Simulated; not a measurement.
Values are calculated unless marked as measured or tabulated.
Species: Cf30+. Configuration: [Xe] 4f14. Code: a radial shooting solver on a logarithmic mesh with Libxc functionals. Model: scalar-relativistic Kohn-Sham, PBEsol, spin-polarised, spherical densities, finite nucleus; Fermi nuclear charge, rms radius 5.84 fm (estimated from 0.836 A^(1/3) + 0.57 fm).

Unscreened Slater integrals over Kohn-Sham orbitals (cm^-1). They are taken over the spin-up orbitals.

\begin{tabular}{lr}
integral & value \\ \hline
F0(5p,5p) & 322520 \\
F2(5p,5p) & 173650 \\
F0(5p,5s) & 336220 \\
G1(5p,5s) & 222020 \\
F0(5p,4f) & 393680 \\
F2(5p,4f) & 130050 \\
G2(5p,4f) & 39094 \\
G4(5p,4f) & 36938 \\
F0(5p,4d) & 391220 \\
F2(5p,4d) & 134090 \\
G1(5p,4d) & 37735 \\
G3(5p,4d) & 38639 \\
F0(5s,5s) & 352960 \\
F0(5s,4f) & 422870 \\
G3(5s,4f) & 49094 \\
F0(5s,4d) & 419970 \\
G2(5s,4d) & 51292 \\
F0(4f,4f) & 645970 \\
F2(4f,4f) & 337950 \\
F4(4f,4f) & 219430 \\
F6(4f,4f) & 160170 \\
F0(4f,4d) & 625100 \\
F2(4f,4d) & 311450 \\
F4(4f,4d) & 202080 \\
G1(4f,4d) & 333270 \\
G3(4f,4d) & 224720 \\
G5(4f,4d) & 163520 \\
F0(4d,4d) & 615270 \\
F2(4d,4d) & 313690 \\
F4(4d,4d) & 212310 \\
\end{tabular}

The calculation behind this needed 0.23 s of wall time on one thread (processor not recorded).
